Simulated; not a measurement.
`F[SiH2][SiH](F)F` + H₂ → `F[SiH](F)[SiH3]` + H–F at 400 K and 1 bar (hydrogenolysis of the Si–F bond).

Gas-phase electronic energies from the program, PBE0-D4/def2-TZVP geometries. CCSD(T)/CBS is the MP2 limit (def2-TZVPP, def2-QZVPP) plus CCSD(T) − MP2 in def2-TZVPP, frozen cores. This one scheme is used for every species. Each species was taken in one conformer, which may not be the lowest.

```csv
species,CCSD(T)/CBS energy (Eh),H − E (kJ/mol),S (J/(mol·K))
`F[SiH2][SiH](F)F`,-879.52477,124.0,387.4
H₂,-1.17544,38.0,139.0
`F[SiH](F)[SiH3]`,-780.26920,133.3,362.8
H–F,-100.39570,36.5,182.2
```

H − E and S are ideal-gas, rigid-rotor, harmonic terms from PBE0-D4/def2-TZVP, for one conformer and one mirror image of each species. The MP2-based limit puts H₂ 0.8 mEh under its directly extrapolated value; such offsets cancel only in part. 1 Eh = 2625.50 kJ/mol, R = 8.31446 J/(mol·K).

Task: By hand: ΔE, ΔH, ΔS and ΔG.

Result: ΔE = (-780.26920) + (-100.39570) − (-879.52477) − (-1.17544) = 0.03531 Eh = 92.7 kJ/mol. Δ(H − E) = 133.3 + 36.5 − 124.0 − 38.0 = 7.8, so ΔH = 100.5 kJ/mol. ΔS = 362.8 + 182.2 − 387.4 − 139.0 = 18.6 J/(mol·K). ΔG = 100.5 − 400 × (18.6)/1000 = 93.1 kJ/mol.

Task: By hand: the equilibrium constant, and the temperature at which ΔG would vanish if ΔH and ΔS stayed fixed.

Result: log₁₀ K = −ΔG/(RT ln 10) = -12.2. ΔG = 0 at ΔH/ΔS = 5403 K, far beyond where these terms or the molecules hold.

ΔH outweighs TΔS. A doubt of 5 kJ/mol in ΔE shifts log₁₀ K by 0.7 here. Other conformers and mirror images would add mixing entropy, several J/(mol·K) or more a flexible species. Modes under 60 cm⁻¹, often nearly free rotors, make the harmonic entropy too high. These are equilibria of isolated gas molecules and say nothing of rates. Largest T1 diagnostic: 0.013 (customary marks: 0.02 for closed shells, 0.045 for open ones).

Wall-clock times of runs on species here (2 to 8 atoms): CCSD(T)/def2-QZVPP single point (2 runs), 0.15 to 0.75 s each on 2 threads; PBE0-D4/def2-TZVP relaxation (4 runs), 0.15 to 22 s each on 2 to 4 threads; MP2/def2-QZVPP single point (2 runs), 9.5 to 20 s each on 2 to 4 threads; PBE0-D4/def2-TZVP vibrational analysis (4 runs), 0.15 s to 1.9 min each on 2 to 4 threads. The processor was AMD EPYC 7B13 (where recorded). Some hosts were shared, and the program was a development build.
